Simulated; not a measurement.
Consider the redistribution: `C[SiH]([AlH2])N[SiH3]` + `CCCBS` → `CCC[BH][AlH2]` + `C[SiH](S)N[SiH3]`.

Isolated molecules relaxed with PBE0-D4/def2-TZVP; ΔE leaves out vibrations. CCSD(T)/CBS is the MP2 limit (def2-TZVPP, def2-QZVPP) plus CCSD(T) − MP2 in def2-TZVPP, frozen cores. DFT in def2-TZVPP. One conformer a species, not always the lowest. Close contacts that the SMILES don't draw, and that count in the energies: H···Al 2.00 Å in `C[SiH]([AlH2])N[SiH3]`.

**Question.** Is it downhill or uphill in electronic energy at CCSD(T)/CBS, and by how much? (An estimate is asked.)

**Answer.** The program gave: Uphill: ΔE = +63.1 kJ/mol.

**Question.** What do these levels give: ωB97M-V, PBE, r2SCAN, CCSD/def2-TZVPP, HF/CBS(def2), CCSD/CBS(def2)? (Best estimate.)

**Answer.** The calculation gave: ωB97M-V 61.3, PBE 77.6, r2SCAN 71.0, CCSD/def2-TZVPP 60.5, HF/CBS(def2) 36.2, CCSD/CBS(def2) 57.7 kJ/mol.

Largest T1 diagnostic among the species: 0.012.

From PBE to PBE0 (25 % exact exchange), in def2-TZVPP and without D4, ΔE moves by −5.0 kJ/mol. In def2-TZVPP, CCSD(T) changes the Hartree–Fock value by +28.5 kJ/mol (the triples alone add +5.4 kJ/mol) and MP2 changes it by +27.9 kJ/mol.

Wall times of runs on species here (14 to 15 atoms): PBE0-D4/def2-TZVPP single point (4 runs), 2.2 to 3.6 s each on 2 to 4 threads, plus one NVIDIA H100 GPU for 2 of the runs; PBE0-D4/def2-TZVP vibrational analysis, 3.1 min on 4 threads. They ran on various AMD EPYC and Arm Neoverse processors (where recorded). Some hosts and some GPUs were shared, and the program was a development build.
